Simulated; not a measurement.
Cd3+, 45 electrons, occupied as [Kr] 4d8 5p1 (not the ground configuration). Method: scalar-relativistic Kohn-Sham, BLYP, spin-polarised, spherical densities, finite nucleus; open shells are filled with parallel spins first (spin-orbit coupling, left out, can overturn this in heavy ions); Fermi nuclear charge, rms radius 4.6087 fm; computed with a radial shooting solver on a logarithmic mesh with Libxc functionals.

X-ray form factor f0, the Fourier transform of the density (f0(0) = 45):

sin(theta)/lambda (1/angstrom)  f0 (electrons)
0.05                                    44.450
0.1                                     42.933
0.15                                    40.766
0.2                                     38.271
0.25                                    35.686
0.3                                     33.157
0.4                                     28.590
0.5                                     24.921
0.6                                     22.141
0.8                                     18.380
1                                       15.648
1.25                                    12.643
1.5                                     10.086
2                                        6.863

Run time: the run behind this took 0.29 s of wall time on one thread (processor not recorded).
